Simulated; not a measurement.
Geometry (Å), basis def2-TZVP:
```xyz
5

As    -0.00179     0.00189    -0.01479
H     -0.85176    -1.10182    -0.49020
H     -0.53613     1.28074    -0.50969
H      1.36932    -0.18400    -0.51559
H      0.00945     0.01159     1.45694
```

Output of a run of the program:

```
WARN dft: RAYON_NUM_THREADS=1 ignored (pool sized by the plan → 1); use --threads N
Functional definition: B3LYP
integrals: 0.01 GiB planned
592 factors; their error is unknown
mean field: 0.16 GiB planned
mean field evaluation 1: about -60898.3727 eV, gradient 1.4e1 eV
mean field evaluation 2: about -60898.7743 eV, gradient 9.8e0 eV
mean field evaluation 4: about -60898.9996 eV, gradient 2.1e-1 eV
mean field evaluation 8: about -60899.1989 eV, gradient 2.9e-1 eV
mean field -60899.19891067 eV, -2238.0042810076 hartree, gradient 3.1e-5 eV, S^2 0.000000; 0 other end points of the search recorded, 0 dependent functions left out
the calculation of the forces begins
reference -60899.19909591 eV, -2238.0042878149 hartree; 18, 18 occupied and 54, 54 virtual orbitals, 592 factors
relax step   1: F+E_penalty+E_count = -60899.29817758 eV  Δ(F+E_penalty+E_count) = +0.000e0 eV  max|allowed force component| = 4.125e-1 eV/Å  Δτ_max = 0.0000 Å  (20 SCF iters, accepted)
these checks for a lower state are left out or cut short: starts, cluster_reference, orbital_swaps, neighbouring_geometries, increment
integrals: 0.01 GiB planned
592 factors; their error is unknown
mean field: 0.16 GiB planned
mean field evaluation 16: about -60899.2145 eV, gradient 2.9e-1 eV
mean field -60899.21459296 eV, -2238.0048573210 hartree, gradient 4.9e-6 eV, S^2 0.000000; 0 other end points of the search recorded, 0 dependent functions left out
the calculation of the forces begins
reference -60899.21477902 eV, -2238.0048641588 hartree; 18, 18 occupied and 54, 54 virtual orbitals, 592 factors
relax step   2: F+E_penalty+E_count = -60899.31363247 eV  Δ(F+E_penalty+E_count) = -1.545e-2 eV  max|allowed force component| = 7.336e-2 eV/Å  Δτ_max = 0.0162 Å  (25 SCF iters, accepted)
these checks for a lower state are left out or cut short: starts, cluster_reference, orbital_swaps, neighbouring_geometries, increment
integrals: 0.01 GiB planned
592 factors; their error is unknown
mean field: 0.16 GiB planned
mean field -60899.21517875 eV, -2238.0048788483 hartree, gradient 4.9e-6 eV, S^2 0.000000; 0 other end points of the search recorded, 0 dependent functions left out
the calculation of the forces begins
reference -60899.21536500 eV, -2238.0048856930 hartree; 18, 18 occupied and 54, 54 virtual orbitals, 592 factors
relax step   3: F+E_penalty+E_count = -60899.31416628 eV  Δ(F+E_penalty+E_count) = -5.338e-4 eV  max|allowed force component| = 9.461e-4 eV/Å  Δτ_max = 0.0037 Å  (25 SCF iters, accepted)
integrals: 0.01 GiB planned
592 factors; their error is unknown
mean field: 0.16 GiB planned
mean field evaluation 32: about -60899.2152 eV, gradient 5.8e-4 eV
mean field -60899.21517875 eV, -2238.0048788483 hartree, gradient 4.9e-6 eV, S^2 0.000000; 1 other end points of the search recorded, 0 dependent functions left out
the calculation of the forces begins
reference -60899.21536500 eV, -2238.0048856930 hartree; 18, 18 occupied and 54, 54 virtual orbitals, 592 factors
Total energy: -60899.31435253 eV, -2238.0085234176 hartree
Atom 0 at    -0.002163     0.001691    -0.014674 Å, force    -0.000131    -0.000071     0.000044 eV/Å
Atom 1 at    -0.863067    -1.116463    -0.496906 Å, force    -0.000576    -0.000656    -0.000588 eV/Å
Atom 2 at    -0.543233     1.297687    -0.516295 Å, force    -0.000420     0.000722    -0.000310 eV/Å
Atom 3 at     1.387516    -0.186463    -0.522005 Å, force     0.000806    -0.000162    -0.000092 eV/Å
Atom 4 at     0.010035     0.011949     1.476541 Å, force     0.000321     0.000166     0.000946 eV/Å
Dipole moment:     0.000007     0.000004    -0.000002 e Å
```

**Question.** Write an input that produces this run.

**Answer.** This is not unique; one that fits is 
Input:
```yaml
crystal:
  periodic: [false, false, false]
  atoms:
    - {symbol: As, position_ang: [-0.00179032, 0.00188574, -0.01479432]}
    - {symbol: H, position_ang: [-0.85175799, -1.10181715, -0.49020456]}
    - {symbol: H, position_ang: [-0.53613172, 1.28074290, -0.50969264]}
    - {symbol: H, position_ang: [1.36932296, -0.18400139, -0.51558919]}
    - {symbol: H, position_ang: [0.00944546, 0.01159182, 1.45694243]}
basis:
  gaussian:
    orbitals: def2-TZVP
hamiltonian:
  xc: b3lyp
  dispersion: d3bj
total_charge: 1
relax: {f_tol: 0.002, max_steps: 150}
```
